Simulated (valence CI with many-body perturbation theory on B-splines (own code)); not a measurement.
## Which ion has this spectrum?

A relativistic CI+MBPT calculation for an atom or ion with 33 electrons gives these levels (× 10³ cm⁻¹):

```
  J  Parity       E     g
3/2     odd    0.00  1.32
3/2    even  2476.9  0.78
5/2    even  4088.9  1.19
5/2     odd  6712.6  0.84
7/2     odd  7234.8  1.13
3/2     odd  8437.2  1.45
5/2     odd  8508.3  1.18
1/2     odd  8611.9  0.64
5/2    even   10198  1.45
1/2    even   10424  1.99
3/2    even   10435  1.18
5/2    even   10891  0.96
3/2    even   10908  0.88
1/2    even   10909  0.19
```

The energies are calculated, and their last digits are not significant.

(1) Which is it?
A. Nh80+
B. Fl81+
C. Lv83+
D. Cn79+

Answers

(1) B. Fl81+, ground level (4s^2 4p1/2^2 4p3/2) J=3/2.

Cost: the calculation behind this took 4.3 min on one thread of Arm Neoverse V1. The host was shared, so the time is rough.
